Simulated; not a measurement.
## Nudged elastic band run: AlBClH5O

Input file:

```yaml
crystal:
  periodic: [false, false, false]
  atoms:
    - { symbol: B, position_ang: [0.195603, -0.507611, 0.249163] }
    - { symbol: Cl, position_ang: [-0.778956, 0.656621, 1.257983] }
    - { symbol: H, position_ang: [1.262564, -0.105466, -0.170493] }
    - { symbol: H, position_ang: [-0.519323, -0.826847, -0.822167] }
    - { symbol: O, position_ang: [0.302919, -1.867252, 0.977006] }
    - { symbol: Al, position_ang: [-0.844235, -2.527649, -0.368595] }
    - { symbol: H, position_ang: [-0.075502, -3.445822, -1.410522] }
    - { symbol: H, position_ang: [-2.346083, -2.635996, 0.138255] }
    - { symbol: H, position_ang: [-0.020587, -1.752677, 1.893572] }
basis:
  gaussian: { orbitals: def2-SVP }
hamiltonian:
  xc: pbe
neb:
  order_check: false
  images: 7
  f_tol: 0.03
  max_iterations: 60
  final_atoms:
    - { symbol: B, position_ang: [0.71140216, -0.28466544, -0.57535367] }
    - { symbol: Cl, position_ang: [-1.26760451, -2.38172536, 2.59671398] }
    - { symbol: H, position_ang: [1.43297156, 0.59685656, -0.16317401] }
    - { symbol: H, position_ang: [0.53125783, -0.55912083, -1.73891169] }
    - { symbol: O, position_ang: [0.02804286, -1.05206311, 0.34217544] }
    - { symbol: Al, position_ang: [-1.32317497, -2.62134974, 0.42350694] }
    - { symbol: H, position_ang: [-0.47312654, -3.84428278, -0.14689619] }
    - { symbol: H, position_ang: [-2.60601765, -2.00857582, -0.29910381] }
    - { symbol: H, position_ang: [0.14264925, -0.85777249, 1.30524501] }
  initial_path:
    images:
      - { positions_ang: [[0.195603, -0.507611, 0.249163], [-0.778956, 0.656621, 1.257983], [1.262564, -0.105466, -0.170493], [-0.519323, -0.826847, -0.822167], [0.302919, -1.867252, 0.977006], [-0.844235, -2.527649, -0.368595], [-0.075502, -3.445822, -1.410522], [-2.346083, -2.635996, 0.138255], [-0.020587, -1.752677, 1.893572]] }
      - { positions_ang: [[0.16859632, -0.38473204, 0.19890335], [-0.60254858, 0.48098154, 1.50650155], [1.23624318, -0.09471614, -0.24563113], [-0.61336432, -0.60854904, -0.77148494], [0.2361274, -1.81192446, 0.8734937], [-0.83086819, -2.63674463, -0.35191921], [-0.0819349, -3.67338312, -1.16903591], [-2.31068737, -2.65876687, -0.12561141], [-0.02516353, -1.62486424, 1.82898601]] }
      - { positions_ang: [[0.14158964, -0.26185308, 0.14864369], [-0.42614117, 0.30534207, 1.7550201], [1.20992235, -0.08396627, -0.32076926], [-0.70740564, -0.39025108, -0.72080288], [0.1693358, -1.75659692, 0.7699814], [-0.81750138, -2.74584026, -0.33524343], [-0.0883678, -3.90094424, -0.92754981], [-2.27529174, -2.68153774, -0.38947781], [-0.02974005, -1.49705147, 1.76440001]] }
      - { positions_ang: [[0.11458296, -0.13897412, 0.09838404], [-0.24973375, 0.12970261, 2.00353865], [1.18360153, -0.07321641, -0.39590739], [-0.80144697, -0.17195312, -0.67012083], [0.1025442, -1.70126938, 0.66646909], [-0.80413457, -2.85493589, -0.31856764], [-0.0948007, -4.12850537, -0.68606372], [-2.23989611, -2.70430861, -0.65334422], [-0.03431658, -1.36923871, 1.69981402]] }
      - { positions_ang: [[0.08757627, -0.01609516, 0.04812438], [-0.07332633, -0.04593686, 2.25205719], [1.1572807, -0.06246655, -0.47104551], [-0.89548829, 0.04634484, -0.61943877], [0.0357526, -1.64594184, 0.56295679], [-0.79076777, -2.96403152, -0.30189186], [-0.1012336, -4.35606649, -0.44457763], [-2.20450047, -2.72707949, -0.91721063], [-0.03889311, -1.24142594, 1.63522803]] }
      - { positions_ang: [[0.24353275, -0.08323773, -0.10774513], [-0.37189588, -0.62988398, 2.33822139], [1.22620341, 0.10236423, -0.39407764], [-0.53880176, -0.10502158, -0.899307], [0.03382516, -1.49747216, 0.50776145], [-0.92386957, -2.87836108, -0.12054216], [-0.19420684, -4.22812056, -0.37015727], [-2.30487977, -2.54745357, -0.76268392], [0.00649248, -1.14551258, 1.55273227]] }
      - { positions_ang: [[0.39948922, -0.1503803, -0.26361464], [-0.67046542, -1.21383111, 2.42438558], [1.29512613, 0.26719501, -0.31710976], [-0.18211523, -0.25638799, -1.17917523], [0.03189773, -1.34900248, 0.45256611], [-1.05697137, -2.79269063, 0.06080754], [-0.28718007, -4.10017463, -0.29573691], [-2.40525906, -2.36782765, -0.60815722], [0.05187807, -1.04959921, 1.47023652]] }
      - { positions_ang: [[0.55544569, -0.21752287, -0.41948416], [-0.96903497, -1.79777823, 2.51054978], [1.36404884, 0.43202578, -0.24014189], [0.1745713, -0.40775441, -1.45904346], [0.0299703, -1.20053279, 0.39737078], [-1.19007317, -2.70702019, 0.24215724], [-0.38015331, -3.9722287, -0.22131655], [-2.50563835, -2.18820173, -0.45363051], [0.09726366, -0.95368585, 1.38774077]] }
      - { positions_ang: [[0.71140216, -0.28466544, -0.57535367], [-1.26760451, -2.38172536, 2.59671398], [1.43297156, 0.59685656, -0.16317401], [0.53125783, -0.55912083, -1.73891169], [0.02804286, -1.05206311, 0.34217544], [-1.32317497, -2.62134974, 0.42350694], [-0.47312654, -3.84428278, -0.14689619], [-2.60601765, -2.00857582, -0.29910381], [0.14264925, -0.85777249, 1.30524501]] }
```

Launched with:

```bash
$ dft run input.yaml --threads 2 --pin off --max-ram 3072MiB --backend cpu --events-out ev --progress --plain --runs-dir out
```

Output, in part (warnings, iteration lines):

```
NEB end point (image 0): max|allowed force component| = 2.820e-2 eV/Å (the criterion of neb.relax_end_points is 1.000e-2)
NEB end point (image 8): max|allowed force component| = 2.445e-2 eV/Å (the criterion of neb.relax_end_points is 1.000e-2)
NEB iter   1: max|band force component| = 2.461e1 eV/Å  barrier→ = 8.8160 eV  barrier← = 9.0983 eV  Δτ_max = 0.1986 Å  (225 SCF iters)
NEB iter   2: max|band force component| = 7.034e0 eV/Å  barrier→ = 2.8178 eV  barrier← = 3.1000 eV  Δτ_max = 0.2000 Å  (221 SCF iters)
NEB iter   3: max|band force component| = 3.262e0 eV/Å  barrier→ = 1.7568 eV  barrier← = 2.0391 eV  Δτ_max = 0.1979 Å  (212 SCF iters)
NEB iter   4: max|band force component| = 1.515e0 eV/Å  barrier→ = 1.5811 eV  barrier← = 1.8633 eV  Δτ_max = 0.1511 Å  (203 SCF iters)
NEB iter   5: max|band force component| = 1.129e0 eV/Å  barrier→ = 1.4627 eV  barrier← = 1.7449 eV  Δτ_max = 0.1993 Å  (189 SCF iters)
NEB iter   6: max|band force component| = 1.060e0 eV/Å  barrier→ = 1.4145 eV  barrier← = 1.6967 eV  Δτ_max = 0.2000 Å  (186 SCF iters)
NEB iter   7: max|band force component| = 1.043e0 eV/Å  barrier→ = 1.2470 eV  barrier← = 1.5293 eV  Δτ_max = 0.2000 Å  (191 SCF iters)
NEB iter   8: max|band force component| = 1.439e0 eV/Å  barrier→ = 1.1656 eV  barrier← = 1.4478 eV  Δτ_max = 0.1000 Å  (193 SCF iters)
NEB iter   9: max|band force component| = 7.108e-1 eV/Å  barrier→ = 1.0947 eV  barrier← = 1.3769 eV  Δτ_max = 0.1946 Å  (189 SCF iters)
NEB iter  10: max|band force component| = 9.167e-1 eV/Å  barrier→ = 1.0145 eV  barrier← = 1.2967 eV  Δτ_max = 0.0985 Å  (190 SCF iters)
NEB iter  11: max|band force component| = 9.958e-1 eV/Å  barrier→ = 1.0293 eV  barrier← = 1.3115 eV  Δτ_max = 0.0495 Å  (188 SCF iters)
NEB iter  12: max|band force component| = 3.867e-1 eV/Å  barrier→ = 1.0006 eV  barrier← = 1.2828 eV  CI = image 4  Δτ_max = 0.1004 Å  (187 SCF iters)
NEB iter  13: max|band force component| = 5.058e-1 eV/Å  barrier→ = 0.9859 eV  barrier← = 1.2681 eV  CI = image 4  Δτ_max = 0.0493 Å  (186 SCF iters)
NEB iter  14: max|band force component| = 2.955e-1 eV/Å  barrier→ = 0.9815 eV  barrier← = 1.2638 eV  CI = image 4  Δτ_max = 0.1002 Å  (181 SCF iters)
NEB iter  15: max|band force component| = 2.375e-1 eV/Å  barrier→ = 0.9770 eV  barrier← = 1.2592 eV  CI = image 4  Δτ_max = 0.2000 Å  (188 SCF iters)
NEB iter  16: max|band force component| = 3.757e-1 eV/Å  barrier→ = 0.9761 eV  barrier← = 1.2583 eV  CI = image 4  Δτ_max = 0.0986 Å  (194 SCF iters)
NEB iter  17: max|band force component| = 3.582e-1 eV/Å  barrier→ = 0.9857 eV  barrier← = 1.2679 eV  CI = image 4  Δτ_max = 0.1959 Å  (187 SCF iters)
NEB iter  18: max|band force component| = 8.612e-1 eV/Å  barrier→ = 1.0590 eV  barrier← = 1.3412 eV  CI = image 4  Δτ_max = 0.0990 Å  (187 SCF iters)
NEB iter  19: max|band force component| = 8.403e-1 eV/Å  barrier→ = 1.0956 eV  barrier← = 1.3779 eV  CI = image 4  Δτ_max = 0.0993 Å  (188 SCF iters)
NEB iter  20: max|band force component| = 8.341e-1 eV/Å  barrier→ = 1.1341 eV  barrier← = 1.4163 eV  CI = image 4  Δτ_max = 0.0987 Å  (185 SCF iters)
NEB iter  21: max|band force component| = 9.059e-1 eV/Å  barrier→ = 1.2028 eV  barrier← = 1.4850 eV  CI = image 4  Δτ_max = 0.1975 Å  (185 SCF iters)
NEB iter  22: max|band force component| = 3.215e-1 eV/Å  barrier→ = 1.2891 eV  barrier← = 1.5713 eV  CI = image 4  Δτ_max = 0.1965 Å  (195 SCF iters)
NEB iter  23: max|band force component| = 4.254e-1 eV/Å  barrier→ = 1.3005 eV  barrier← = 1.5827 eV  CI = image 4  Δτ_max = 0.0988 Å  (190 SCF iters)
NEB iter  24: max|band force component| = 4.447e-1 eV/Å  barrier→ = 1.2917 eV  barrier← = 1.5739 eV  CI = image 4  Δτ_max = 0.0986 Å  (187 SCF iters)
NEB iter  25: max|band force component| = 6.242e-1 eV/Å  barrier→ = 1.2914 eV  barrier← = 1.5736 eV  CI = image 4  Δτ_max = 0.0987 Å  (191 SCF iters)
NEB iter  26: max|band force component| = 6.951e-1 eV/Å  barrier→ = 1.2911 eV  barrier← = 1.5733 eV  CI = image 4  Δτ_max = 0.0988 Å  (184 SCF iters)
NEB iter  27: max|band force component| = 5.912e-1 eV/Å  barrier→ = 1.2909 eV  barrier← = 1.5731 eV  CI = image 4  Δτ_max = 0.0989 Å  (188 SCF iters)
NEB iter  28: max|band force component| = 6.613e-1 eV/Å  barrier→ = 1.2908 eV  barrier← = 1.5731 eV  CI = image 4  Δτ_max = 0.0496 Å  (183 SCF iters)
NEB iter  29: max|band force component| = 4.076e-1 eV/Å  barrier→ = 1.2908 eV  barrier← = 1.5730 eV  CI = image 4  Δτ_max = 0.0495 Å  (183 SCF iters)
NEB iter  30: max|band force component| = 2.745e-1 eV/Å  barrier→ = 1.2907 eV  barrier← = 1.5729 eV  CI = image 4  Δτ_max = 0.0991 Å  (182 SCF iters)
NEB iter  31: max|band force component| = 2.194e-1 eV/Å  barrier→ = 1.2906 eV  barrier← = 1.5728 eV  CI = image 4  Δτ_max = 0.0989 Å  (183 SCF iters)
NEB iter  32: max|band force component| = 2.612e-1 eV/Å  barrier→ = 1.2906 eV  barrier← = 1.5728 eV  CI = image 4  Δτ_max = 0.0990 Å  (180 SCF iters)
NEB iter  33: max|band force component| = 3.393e-1 eV/Å  barrier→ = 1.2905 eV  barrier← = 1.5728 eV  CI = image 4  Δτ_max = 0.0992 Å  (181 SCF iters)
NEB iter  34: max|band force component| = 3.787e-1 eV/Å  barrier→ = 1.2905 eV  barrier← = 1.5727 eV  CI = image 4  Δτ_max = 0.0992 Å  (182 SCF iters)
NEB iter  35: max|band force component| = 4.447e-1 eV/Å  barrier→ = 1.2905 eV  barrier← = 1.5727 eV  CI = image 4  Δτ_max = 0.0497 Å  (182 SCF iters)
NEB iter  36: max|band force component| = 3.830e-1 eV/Å  barrier→ = 1.2904 eV  barrier← = 1.5727 eV  CI = image 4  Δτ_max = 0.0987 Å  (182 SCF iters)
NEB iter  37: max|band force component| = 2.945e-1 eV/Å  barrier→ = 1.2904 eV  barrier← = 1.5727 eV  CI = image 4  Δτ_max = 0.0993 Å  (181 SCF iters)
NEB iter  38: max|band force component| = 2.047e-1 eV/Å  barrier→ = 1.2904 eV  barrier← = 1.5727 eV  CI = image 4  Δτ_max = 0.1986 Å  (180 SCF iters)
NEB iter  39: max|band force component| = 2.662e-1 eV/Å  barrier→ = 1.2904 eV  barrier← = 1.5727 eV  CI = image 4  Δτ_max = 0.1967 Å  (181 SCF iters)
NEB iter  40: max|band force component| = 3.397e-1 eV/Å  barrier→ = 1.2904 eV  barrier← = 1.5726 eV  CI = image 4  Δτ_max = 0.1963 Å  (182 SCF iters)
NEB iter  41: max|band force component| = 4.524e-1 eV/Å  barrier→ = 1.2904 eV  barrier← = 1.5726 eV  CI = image 4  Δτ_max = 0.1958 Å  (175 SCF iters)
NEB iter  42: max|band force component| = 4.090e-1 eV/Å  barrier→ = 1.2904 eV  barrier← = 1.5726 eV  CI = image 4  Δτ_max = 0.2000 Å  (178 SCF iters)
NEB iter  43: max|band force component| = 1.123e0 eV/Å  barrier→ = 1.2904 eV  barrier← = 1.5726 eV  CI = image 4  Δτ_max = 0.0984 Å  (182 SCF iters)
NEB iter  44: max|band force component| = 6.377e-1 eV/Å  barrier→ = 1.2904 eV  barrier← = 1.5726 eV  CI = image 4  Δτ_max = 0.0995 Å  (178 SCF iters)
NEB iter  45: max|band force component| = 4.219e-1 eV/Å  barrier→ = 1.2904 eV  barrier← = 1.5726 eV  CI = image 4  Δτ_max = 0.2000 Å  (180 SCF iters)
NEB iter  46: max|band force component| = 3.706e-1 eV/Å  barrier→ = 1.2904 eV  barrier← = 1.5726 eV  CI = image 4  Δτ_max = 0.1944 Å  (183 SCF iters)
NEB iter  47: max|band force component| = 7.600e-1 eV/Å  barrier→ = 1.2904 eV  barrier← = 1.5726 eV  CI = image 4  Δτ_max = 0.0988 Å  (182 SCF iters)
NEB iter  48: max|band force component| = 4.563e-1 eV/Å  barrier→ = 1.2904 eV  barrier← = 1.5726 eV  CI = image 4  Δτ_max = 0.0985 Å  (177 SCF iters)
NEB iter  49: max|band force component| = 4.945e-1 eV/Å  barrier→ = 1.2904 eV  barrier← = 1.5726 eV  CI = image 4  Δτ_max = 0.0994 Å  (174 SCF iters)
NEB iter  50: max|band force component| = 6.182e-1 eV/Å  barrier→ = 1.2904 eV  barrier← = 1.5726 eV  CI = image 4  Δτ_max = 0.0976 Å  (177 SCF iters)
NEB iter  51: max|band force component| = 7.522e-1 eV/Å  barrier→ = 1.2904 eV  barrier← = 1.5726 eV  CI = image 4  Δτ_max = 0.0499 Å  (177 SCF iters)
NEB iter  52: max|band force component| = 7.007e-1 eV/Å  barrier→ = 1.2904 eV  barrier← = 1.5726 eV  CI = image 4  Δτ_max = 0.0499 Å  (172 SCF iters)
NEB iter  53: max|band force component| = 6.464e-1 eV/Å  barrier→ = 1.2904 eV  barrier← = 1.5726 eV  CI = image 4  Δτ_max = 0.0960 Å  (174 SCF iters)
NEB iter  54: max|band force component| = 6.106e-1 eV/Å  barrier→ = 1.2904 eV  barrier← = 1.5726 eV  CI = image 4  Δτ_max = 0.2000 Å  (175 SCF iters)
NEB iter  55: max|band force component| = 3.938e-1 eV/Å  barrier→ = 1.2904 eV  barrier← = 1.5726 eV  CI = image 4  Δτ_max = 0.1967 Å  (186 SCF iters)
NEB iter  56: max|band force component| = 4.136e-1 eV/Å  barrier→ = 1.2904 eV  barrier← = 1.5726 eV  CI = image 4  Δτ_max = 0.0983 Å  (179 SCF iters)
NEB iter  57: max|band force component| = 2.359e-1 eV/Å  barrier→ = 1.2904 eV  barrier← = 1.5726 eV  CI = image 4  Δτ_max = 0.0973 Å  (176 SCF iters)
NEB iter  58: max|band force component| = 9.123e-2 eV/Å  barrier→ = 1.2904 eV  barrier← = 1.5726 eV  CI = image 4  Δτ_max = 0.0720 Å  (179 SCF iters)
NEB iter  59: max|band force component| = 1.139e-1 eV/Å  barrier→ = 1.2904 eV  barrier← = 1.5726 eV  CI = image 4  Δτ_max = 0.0358 Å  (179 SCF iters)
NEB iter  60: max|band force component| = 3.987e-1 eV/Å  barrier→ = 1.2904 eV  barrier← = 1.5726 eV  CI = image 4  Δτ_max = 0.0181 Å  (163 SCF iters)
Error: NEB band did not converge after 60 iterations: max|band force component| = 3.99e-1 eV/Å (threshold 3.0e-2); raise `neb.max_iterations` in a new run, which can start from the last band evaluated (`neb.initial_path`, with `crystal.atoms` and `neb.final_atoms` set to its first and last images), …
```

The run ended unconverged. The band didn't meet its force threshold, so its energies are provisional: the largest band force was still 0.40 eV/Å, and over the last iterations the top stayed at 1.29 eV. Neighbouring images lie up to 3.6 Å apart, so the band is torn or far too coarse. The orbitals stay closed-shell, which can raise the energy where a bond breaks towards radicals; this wasn't checked here.

Final band (atoms are numbered from 1 in the order of the input):

```json
{"image": "0", "path coordinate (Å)": "0.00", "energy (kcal/mol)": "0.0", "B1–Cl2 (Å)": "1.82", "B1–Al6 (Å)": "2.35", "Cl2–Al6 (Å)": "3.58"}
{"image": "1", "path coordinate (Å)": "3.61", "energy (kcal/mol)": "1.2", "B1–Cl2 (Å)": "2.12", "B1–Al6 (Å)": "2.47", "Cl2–Al6 (Å)": "2.35"}
{"image": "2", "path coordinate (Å)": "7.21", "energy (kcal/mol)": "0.7", "B1–Cl2 (Å)": "2.00", "B1–Al6 (Å)": "2.74", "Cl2–Al6 (Å)": "2.37"}
{"image": "3", "path coordinate (Å)": "10.82", "energy (kcal/mol)": "1.2", "B1–Cl2 (Å)": "1.81", "B1–Al6 (Å)": "2.33", "Cl2–Al6 (Å)": "3.48"}
{"image": "4", "path coordinate (Å)": "14.43", "energy (kcal/mol)": "29.8", "B1–Cl2 (Å)": "2.22", "B1–Al6 (Å)": "3.06", "Cl2–Al6 (Å)": "4.29"}
{"image": "5", "path coordinate (Å)": "16.34", "energy (kcal/mol)": "19.4", "B1–Cl2 (Å)": "3.61", "B1–Al6 (Å)": "3.04", "Cl2–Al6 (Å)": "4.22"}
{"image": "6", "path coordinate (Å)": "18.25", "energy (kcal/mol)": "18.6", "B1–Cl2 (Å)": "3.91", "B1–Al6 (Å)": "2.87", "Cl2–Al6 (Å)": "4.09"}
{"image": "7", "path coordinate (Å)": "20.16", "energy (kcal/mol)": "11.4", "B1–Cl2 (Å)": "3.70", "B1–Al6 (Å)": "3.07", "Cl2–Al6 (Å)": "2.48"}
{"image": "8", "path coordinate (Å)": "22.07", "energy (kcal/mol)": "-6.5", "B1–Cl2 (Å)": "4.29", "B1–Al6 (Å)": "3.26", "Cl2–Al6 (Å)": "2.19"}
```

Run time: 10 min on 2 threads of Arm Neoverse V1 (shared host), peak memory 0.12 GiB.
